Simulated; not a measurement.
Input (PBE/def2-TZVPD):

Input:
```yaml
crystal:
  periodic: [false, false, false]
  atoms:
    - {symbol: Zn, position_ang: [-0.44505489, -0.68011869, -0.64651536]}
    - {symbol: Cl, position_ang: [1.37232915, 0.83090073, -0.34670743]}
    - {symbol: Cl, position_ang: [-0.58693816, 0.36930873, 1.48761689]}
basis:
  gaussian:
    orbitals: def2-TZVPD
hamiltonian:
  xc: {name: PBE}
magnetization: {spin_polarized: true, initial_magnetization: 2}
output: {forces: true}
```

Output:

```
Functional definition: PBE
integrals: 0.08 GiB planned
1024 factors; their error is unknown
mean field: 0.58 GiB planned
mean field evaluation 1: about -73444.6391 eV, gradient 3.9e1 eV
mean field evaluation 2: about -73429.7307 eV, gradient 9.7e1 eV
mean field evaluation 4: about -73448.1173 eV, gradient 3.4e0 eV
mean field evaluation 8: about -73448.1844 eV, gradient 4.1e-2 eV
mean field evaluation 16: about -73448.1445 eV, gradient 9.3e-5 eV
mean field -73448.14454071 eV, -2699.1695269305 hartree, gradient 2.4e-5 eV, S^2 2.003485; 0 other end points of the search recorded, 0 dependent functions left out
the calculation of the forces begins
reference -73448.14459745 eV, -2699.1695290159 hartree; 33, 31 occupied and 110, 112 virtual orbitals, 1024 factors
Total energy: -73448.14459745 eV, -2699.1695290159 hartree
Atom 0 at    -0.445055    -0.680119    -0.646515 Å, force     0.069631     0.106408     0.101151 eV/Å
Atom 1 at     1.372329     0.830901    -0.346707 Å, force    -0.076269    -0.062970    -0.011765 eV/Å
Atom 2 at    -0.586938     0.369309     1.487617 Å, force     0.006638    -0.043438    -0.089385 eV/Å
Dipole moment:    -0.175434    -0.268092    -0.254846 e Å
```

The spin state was set to a triplet; other spins were not relaxed. This is an excited state of ZnCl2, run as a single point at a strongly bent B3LYP-D3(BJ)/def2-TZVP geometry; the ground state is a linear closed-shell singlet.
